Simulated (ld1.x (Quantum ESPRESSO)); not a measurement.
## Building the PAW potential for berkelium (PBE, scalar-relativistic).

```
Element                 : berkelium (Bk)
Generator               : ld1.x (Quantum ESPRESSO) 7.5
Type                    : PAW
Functional              : PBE
Relativity              : scalar-relativistic
Frozen core             : [Xe] 4f14
Valence charge          : 29
Reference configuration : 5d10 5f9 6s2 6p6 6d1 7s1 7p0
Partial waves           : 6s (bound): rcut 1.70, rcutus 2.10 bohr; 7s (bound): rcut 1.70, rcutus 2.10 bohr; 6p (bound): rcut 2.20, rcutus 2.65 bohr; 7p (bound, empty): rcut 2.20, rcutus 2.65 bohr; 5d (bound): rcut 1.50, rcutus 1.60 bohr; 6d (bound): rcut 1.50, rcutus 1.60 bohr; 5f (bound): rcut 0.80, rcutus 0.95 bohr; 5f channel at 3.9 Ry: rcut 0.80, rcutus 0.95 bohr
Local potential         : all-electron potential smoothed inside 1.65 bohr (lloc = -1)
Core correction         : Bessel-smoothed model core, default radius (core density twice the valence density)
Augmentation charge     : BESSEL, radius 0.80 bohr
```

Problem. Does the generator finish with these settings?

Solution. No. ld1.x (Quantum ESPRESSO) 7.5 stopped with "run_pseudo: Errors in PS-KS equation": the pseudo-atom solver did not find the valence states with the expected number of nodes, which is the usual sign of a ghost state. Before that it printed "Warning: n=4, l=2 expected 1 nodes, found 0".

Time and hardware: the calculation behind this lasted 1.4 s of wall time on one thread (processor not recorded).
